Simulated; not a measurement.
Program: an electronic-structure code. Geometries: PBE0-D4/def2-TZVP. ΔE: electronic, gas phase. CCSD(T)/CBS adds triple-zeta CCSD(T) − MP2 to the extrapolated MP2 energy (def2 sets, frozen cores). Functionals use def2-TZVPP. Elements past krypton have def2 core potentials. For Ge, Mo outer-core shells are correlated without core-valence functions, which leaves a few kJ/mol of doubt a bond. Scalar relativity is left out up to krypton. Each species was taken in one conformer, which may not be the lowest.

Reaction (redistribution): `C[O][GeH]([F])[Cl]` + `[O]=[Mo]([OH])([OH])([OH])[Cl]` → `C[O][GeH]([OH])[F]` + `[O]=[Mo]([OH])([OH])([Cl])[Cl]`

(1) Is it downhill or uphill in electronic energy at CCSD(T)/CBS, and by how much? (An estimate is asked.)

(2) What do these levels give: PBE0-D4, B2PLYP, PBE, PBE0, CCSD/def2-TZVPP, HF/def2-QZVPP? (Estimate.)

Largest T1 diagnostic among the species: 0.024, so the coupled-cluster value is less sure than usual.

Results:

(1) The program gave: Downhill: ΔE = -4.7 kJ/mol.

(2) Computed: PBE0-D4 3.8, B2PLYP -4.1, PBE 4.4, PBE0 4.2, CCSD/def2-TZVPP -0.3, HF/def2-QZVPP 6.6 kJ/mol.

In def2-TZVPP, CCSD(T) changes the Hartree–Fock value by −11.7 kJ/mol (the triples alone add −3.2 kJ/mol) and MP2 changes it by −25.2 kJ/mol.

Wall times of runs on species here (8 to 10 atoms): PBE0-D4/def2-TZVPP single point (4 runs), 4 to 10 s each on 2 to 4 threads; PBE0-D4/def2-TZVP vibrational analysis, 2.7 min on 4 threads. They ran on AMD EPYC 7R13 or Arm Neoverse V1. The hosts were shared with other jobs. The program was a development build.
